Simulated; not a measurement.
CH₇FGeSi, SMILES `F[SiH2][CH2][GeH3]`, relaxed with RKS PBE0-D4/def2-TZVP from a PBE-D4/def2-SVP geometry. The force threshold is 0.005 eV/Å; the program also tests the step.

The species carries charge 0 and has multiplicity 1.

Start:

```xyz
11

F    -1.113   -2.588   -1.045
Si   -0.424   -1.095   -1.101
C    -0.239   -0.408    0.629
Ge    0.591    1.388    0.697
H     0.920   -1.241   -1.758
H    -1.318   -0.215   -1.927
H     0.385   -1.093    1.241
H    -1.235   -0.340    1.116
H     0.703    1.849    2.173
H    -0.277    2.403   -0.091
H     2.008    1.340    0.067
```

| step | energy (eV) | largest force (eV/Å) | largest move (Å) |
| --- | --- | --- | --- |
| 1 | -68253.1588 | 1.112 | 0.000 |
| 2 | -68253.2012 | 0.656 | 0.033 |
| 3 | -68253.2121 | 0.075 | 0.019 |
| 4 | -68253.2124 | 0.011 | 0.007 |
| 5 | -68253.2125 | 0.003 | 0.002 |

End:

```xyz
11

F    -1.094   -2.540   -1.038
Si   -0.420   -1.085   -1.085
C    -0.239   -0.410    0.626
Ge    0.584    1.373    0.689
H     0.903   -1.233   -1.740
H    -1.301   -0.218   -1.907
H     0.379   -1.084    1.227
H    -1.220   -0.342    1.105
H     0.696    1.834    2.150
H    -0.277    2.378   -0.093
H     1.989    1.326    0.065
```

Run time 17 s (4 threads of a server CPU on a shared host); peak host memory 0.53 GiB.
